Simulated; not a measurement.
C₁₂H₂₂N₂O₄V⁻, that is V(en)(acac)2 with one electron more. Total charge -1; quintet. Geometry PBE-D4/def2-SVP; atoms count from 1.

```xyz
41

V    -0.248    0.043    0.143
N     1.174   -1.586   -0.342
C     2.037   -1.109   -1.424
C     2.441    0.345   -1.153
N     1.240    1.174   -1.048
H     1.668   -1.809    0.535
H     0.603   -2.392   -0.619
H     2.954   -1.728   -1.583
H     1.430   -1.145   -2.354
H     2.951    0.398   -0.168
H     3.163    0.684   -1.936
H     0.786    1.389   -1.948
H     1.408    2.050   -0.540
O    -1.265   -1.289    1.177
C    -0.783   -1.939    2.214
C    -1.603   -3.131    2.654
C     0.412   -1.597    2.905
C     1.250   -0.480    2.657
C     2.424   -0.199    3.570
O     1.096    0.376    1.674
H    -1.158   -3.657    3.524
H    -2.639   -2.819    2.927
H    -1.725   -3.867    1.823
H     0.681   -2.232    3.767
H     2.557   -0.972    4.355
H     2.303    0.790    4.073
H     3.374   -0.119    2.987
O    -0.996   -0.392   -1.730
C    -1.544    0.530   -2.487
C    -1.838    0.097   -3.908
C    -1.868    1.845   -2.068
C    -1.756    2.373   -0.752
C    -2.215    3.784   -0.456
O    -1.266    1.724    0.281
H    -2.248    0.916   -4.534
H    -0.918   -0.301   -4.403
H    -2.567   -0.748   -3.919
H    -2.313    2.509   -2.829
H    -2.613    4.300   -1.354
H    -1.384    4.399   -0.035
H    -3.010    3.785    0.328
```

Single mean-field runs in def2-TZVP are fitted with def2-universal-jkfit. The highest occupied level of the relaxed charge -1 quintet lies above zero (up to 1.22 eV). By energy differences it is unbound by 0.41 eV (each at its own geometry, against the charge 0 quartet, at PBE0-D4/def2-TZVP) and held by the finite basis.

(1) Estimate the Mulliken populations of the heavy atoms from the PBE0/def2-TZVP orbitals of the program.

(2) Where does the spin sit?

(3) And the Mayer bond orders between heavy atoms (over 0.3)?

Answers

(1) 
```
atom  charge (e)  spin (α − β)  d electrons
  V1        0.76          2.65         3.49
  N2       -0.42         -0.04            –
  C3       -0.12          0.00            –
  C4       -0.12          0.00            –
  N5       -0.42         -0.04            –
 O14       -0.51          0.01            –
 C15        0.37          0.41            –
 C16       -0.40         -0.04            –
 C17       -0.49         -0.18            –
 C18        0.33          0.36            –
 C19       -0.40         -0.04            –
 O20       -0.54          0.06            –
 O28       -0.54          0.06            –
 C29        0.33          0.36            –
 C30       -0.40         -0.04            –
 C31       -0.49         -0.18            –
 C32        0.37          0.41            –
 C33       -0.40         -0.04            –
 O34       -0.51          0.01            –
```
Mulliken values depend strongly on the basis.

(2) Summed by element: V 2.65, N -0.08, C 1.03, H 0.25, O 0.15, of 4 unpaired in all. Largest on single atoms: V1 2.65, C15 0.41, C32 0.41.

(3) V1–N2 0.31 (2.22 Å); V1–N5 0.31 (2.22 Å); V1–O14 0.65 (1.97 Å); V1–O20 0.47 (2.06 Å); V1–O28 0.47 (2.06 Å); V1–O34 0.65 (1.97 Å); N2–C3 1.01 (1.46 Å); C3–C4 1.02 (1.53 Å); C4–N5 1.01 (1.46 Å); O14–C15 1.21 (1.31 Å); C15–C16 1.00 (1.51 Å); C15–C17 1.32 (1.42 Å); C17–C18 1.38 (1.42 Å); C18–C19 0.99 (1.51 Å); C18–O20 1.27 (1.31 Å); O28–C29 1.27 (1.31 Å); C29–C30 0.99 (1.51 Å); C29–C31 1.38 (1.42 Å); C31–C32 1.32 (1.42 Å); C32–C33 1.00 (1.51 Å); C32–O34 1.21 (1.31 Å).
